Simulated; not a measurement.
Pa, configuration [Rn] 5f(up 1, down 1) 6d(up 0.5, down 0.5) 7s2 (fractional occupations, a model configuration).

All-electron calculation, scalar-relativistic Kohn-Sham, PBEsol, spin-polarised, spherical densities, point nucleus. Program: a radial shooting solver on a logarithmic mesh with Libxc functionals.

Energy parts (hartree):
part                       energy
total                 -27199.2161
kinetic                31882.1279
electron-nucleus      -68770.9097
Hartree                10145.5854
exchange-correlation    -456.0197

Orbitals (lengths in bohr, moments of r in powers of bohr; <r^-3> diverges for s and p1/2; r(90%) holds 90 % of the orbital's charge):
| orbital | occ. | eigenvalue (hartree) | <r^-3> | <r^2> | <r^4> | r(90%) |
|---|---|---|---|---|---|---|
| 1s | 2 | -4153.339 | - | 0.0002695 | 2.070e-07 | 0.0256 |
| 2s | 2 | -773.3197 | - | 0.004035 | 0.00002852 | 0.0909 |
| 2p | 6 | -644.5113 | 45370 | 0.003592 | 0.00002575 | 0.0885 |
| 3s | 2 | -194.4811 | - | 0.02585 | 0.001008 | 0.221 |
| 3p | 6 | -158.6442 | 10960 | 0.02764 | 0.001195 | 0.231 |
| 3d | 10 | -127.1195 | 1229 | 0.02299 | 0.0009213 | 0.217 |
| 4s | 2 | -49.16714 | - | 0.1198 | 0.02053 | 0.466 |
| 4p | 6 | -37.46141 | 2863 | 0.1396 | 0.02845 | 0.506 |
| 4d | 10 | -25.53362 | 291.8 | 0.1527 | 0.03596 | 0.539 |
| 4f | 14 | -12.82194 | 64.73 | 0.1539 | 0.04256 | 0.562 |
| 5s | 2 | -10.82707 | - | 0.5193 | 0.3784 | 0.962 |
| 5p | 6 | -7.23365 | 666.6 | 0.6618 | 0.6267 | 1.09 |
| 5d | 10 | -3.42024 | 54.73 | 0.9342 | 1.325 | 1.32 |
| 5f | 2 | -0.08718 | 4.632 | 3.372 | 32.29 | 2.69 |
| 6s | 2 | -1.68059 | - | 2.541 | 9.273 | 2.14 |
| 6p | 6 | -0.82377 | 106.4 | 3.913 | 23.06 | 2.69 |
| 6d | 1 | -0.08770 | 3.433 | 13.25 | 344.9 | 5.26 |
| 7s | 2 | -0.15413 | - | 19.12 | 563.4 | 6.00 |

The highest occupied level is 5f at -2.372 eV. The density falls to 0.001 e/bohr^3 at r = 5.42 bohr.

The calculation behind this took 0.31 s of wall time on one thread (processor not recorded).
